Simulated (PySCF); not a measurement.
By single points with CAM-B3LYP-D3(BJ)/def2-TZVP this is an excited spin state. This state lies 2.09 eV above the relaxed state of multiplicity 1.

Cartesian coordinates (Å):
```xyz
14

N      0.7022    -0.1199    -0.4950
B      0.9776     1.1259    -0.1179
H      0.3394     2.1353     0.0086
N      2.5427     1.3010     0.1908
H      2.9249     0.3706     0.0166
H      3.0129     1.9741    -0.4115
H      2.7357     1.5596     1.1552
N     -0.2082    -0.9096    -0.9084
B     -1.0608    -1.7117    -0.0218
H     -1.3360    -2.8431    -0.3352
N     -2.4368    -0.8697     0.1902
H     -2.9008    -0.6478    -0.6990
H     -3.0849    -1.3761     0.7867
H     -2.2078     0.0112     0.6407
```
Charge 0, spin multiplicity 3.

Problem. What is the computed dipole moment, total energy and highest occupied spin orbital (CAM-B3LYP-D3(BJ)/def2-TZVP // PBE0-D3(BJ)/def2-TZVP (PySCF))?

Solution. 
The dipole moment is 5.89 D, the total energy is -7439.75 eV and the highest occupied spin orbital is -3.86 eV.
